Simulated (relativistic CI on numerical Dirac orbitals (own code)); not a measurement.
Level scheme of Yb LIV

Computed by Dirac-Coulomb-Breit CI, KLI orbitals optimised for each configuration, a model potential for QED, unscaled Slater integrals (own radial code, finite nucleus).

Configurations in the expansion (outside the closed core [Ne]): 3s2 3p5, 3s 3p6, 3s2 3p4 3d, 3s 3p5 3d, 3p6 3d, 3s 3p4 3d2, 3s2 3p3 3d 4p, 3p6 4s, 3s 3p4 3d 4s, 3s2 3p4 4s, 3p6 4p, 3s2 3p4 4p, 3s2 3p4 4d, 3p5 3d 4p, 3s 3p5 4s, 3s2 3p4 4f, 3s 3p5 4p, 3s 3p5 4d, 3s 3p5 4f, 3s2 3p4 5s, 3s2 3p4 5p, 3s2 3p3 4s 4p, 3s2 3p4 5d, 3s2 3p4 5f, 3s2 3p4 5g, 3s 3p4 4s2, 3s 3p5 5s, 3s 3p5 5p, 3s2 3p3 3d2, 3s2 3p2 3d3, 3s 3p3 3d3, 3s2 3p2 3d2 4s, 3s2 3p2 3d2 4p, 3s2 3p2 3d2 4d, 3p5 3d2, 3p4 3d3, 3p4 3d2 4s, 3p4 3d2 4p, 3p4 3d2 4d, 3s2 3p3 3d 4s, 3s 3p3 3d2 4s, 3s2 3p2 3d 4s2, 3s2 3p2 3d 4s 4p, 3s2 3p2 3d 4s 4d, 3p5 3d 4s, 3p4 3d 4s2, 3p4 3d 4s 4p, 3p4 3d 4s 4d, 3s2 3p3 4s2, 3s 3p3 3d 4s2, 3s2 3p2 4s2 4p, 3s2 3p2 4s2 4d, 3s2 3p3 4p2, 3s2 3p2 3d 4p2, 3s 3p3 3d 4p2, 3s2 3p2 4s 4p2, 3s2 3p2 4p3, 3s2 3p2 4p2 4d. Double excitations out of closed p, d and f shells are left out; levels of such configurations are missing from the list, as are those of other unlisted configurations, and high levels can miss mixing partners. These lack a partner that the ground configuration has and come out too high: 3s2 3p4 4f, 3s 3p5 4p, 3s 3p5 4d, 3s 3p5 4f, 3s2 3p4 5s.

The lowest level is 3s2 3p5 2P°_3/2, with 99 % of that term; Hund's rules for 3s2 3p5 give 2P° with J = 3/2, in agreement.

```
No.     Configuration  Term     J   E (eV)   %  Next component (%)  Landé g
  1           3s2 3p5   2P°   3/2    0.000  99   1 3s2 3p3 3d2 2P°    1.322
  2        3p4(3P) 3d    4D   3/2  219.658  36               34 2D    1.165
  3        3p4(3P) 3d    4D   5/2  225.128  40               22 2F    1.185
  4        3p4(3P) 3d    4P   1/2  226.012  49               27 2P    1.690
  5        3p4(3P) 3d    2F   7/2  229.100  35               30 4F    1.108
  6        3p4(1S) 3d    2D   3/2  246.905  62               19 4F    0.849
  7           3s2 3p5   2P°   1/2  266.298  98   1 3s2 3p3 3d2 2P°    0.650
  8        3p4(1D) 3d    2F   7/2  282.110  47               43 4D    1.247
  9        3p4(3P) 3d    4F   9/2  284.369  68               31 2G    1.253
 10        3p4(3P) 3d    2P   1/2  289.730  56               23 2S    1.206
 11        3p4(1S) 3d    2D   5/2  311.450  54               22 4P    1.209
 12        3p4(3P) 3d    2P   3/2  317.528  38               34 2D    1.183
 13        3p4(3P) 3d    2D   5/2  321.270  53               16 4D    1.166
 14            3s 3p6    2S   1/2  444.684  73    11 3s2 3p4 3d 4P    1.973
 15  3p3(2P°) 3d2(3F)   4F°   3/2  452.853  29              24 2D°    0.873
 16  3p3(2P°) 3d2(3F)   4F°   5/2  458.270  25              21 2F°    0.982
 17  3p3(2P°) 3d2(3F)   4D°   1/2  458.687  46              25 2P°    0.164
 18  3p3(2P°) 3d2(3F)   2G°   7/2  460.674  23              20 2F°    1.051
 19        3p4(3P) 3d    4D   1/2  474.987  79               15 2P    0.229
 20  3p3(2P°) 3d2(1S)   2P°   3/2  481.484  18              18 4P°    1.423
 21        3p4(3P) 3d    4D   3/2  485.119  33               31 4F    0.944
 22        3p4(3P) 3d    4F   5/2  493.162  49               35 2F    0.984
 23        3p4(1D) 3d    2G   7/2  494.510  59               25 2F    0.996
 24  3p3(2P°) 3d2(3F)   4G°   9/2  513.440  32              20 6F°    1.187
 25       3s2 3p3 3d2   2F°   7/2  517.191  23              20 4F°    1.198
 26        3p4(3P) 3d    2D   5/2  524.609  50               27 2F    1.123
 27  3p3(2P°) 3d2(3F)   4D°   3/2  524.850  32              15 2D°    1.152
 28  3p3(2D°) 3d2(3P)   4P°   1/2  525.236  47              21 2S°    1.762
 29  3p3(2P°) 3d2(3F)   2F°   5/2  526.334  24              20 4D°    1.062
 30        3p4(1D) 3d    2P   3/2  526.615  46               22 4P    1.233
 31  3p3(2P°) 3d2(3P)   4D°   5/2  527.832  24              23 4P°    1.459
 32  3p3(2P°) 3d2(3F)   4G°  11/2  529.128  37              33 2H°    1.173
 33        3p4(1D) 3d    2P   1/2  532.333  30               29 2S    1.731
 34       3s2 3p3 3d2   2F°   7/2  532.586  27              22 2G°    1.148
 35        3p4(3P) 3d    4D   7/2  541.738  43               39 4F    1.293
 36  3p3(2P°) 3d2(3F)   2G°   7/2  544.187  19              19 2F°    1.122
 37  3p3(2P°) 3d2(3P)   2D°   5/2  545.488  27              21 4F°    1.187
 38  3p3(2P°) 3d2(3P)   2P°   3/2  548.201  26              18 4F°    1.163
 39        3p4(3P) 3d    2P   3/2  550.597  48               19 4P    1.272
 40  3p3(2P°) 3d2(1G)   2G°   9/2  553.322  37              27 2H°    1.069
 41        3p4(1D) 3d    2G   9/2  554.246  68               31 4F    1.170
 42        3p4(3P) 3d    2F   5/2  554.439  46               21 4P    1.130
 43  3p3(2D°) 3d2(3P)   4F°   3/2  556.530  26              22 2D°    1.118
 44        3p4(1D) 3d    2D   5/2  561.095  52               28 4P    1.246
 45  3p3(2P°) 3d2(1G)   2F°   5/2  563.146  40              23 2D°    0.965
```

Energies count from the lowest computed level; ° marks odd parity. Percentages are summed over parent terms; the parents shown are those of the largest component, closed shells are left out there.

The mean weight of the leading LS term, summed over parents, in these 45 levels is 44 %, and that of the leading jj configuration (from the same eigenvectors) 95 %, so jj coupling describes them better and the LS labels are nominal.

At this charge energies of transitions that change n are usually good to better than 1 %, and those within a shell (Δn = 0) to a few per cent.

LS names give the leading component of a level, which can be under half, so a name can repeat, a term be missing and a line seem to break the LS rules.

The run behind this took 8.4 s (wall time) on one thread of Intel Xeon 6975P-C (Granite Rapids). The host was shared with other jobs, which can slow a run.
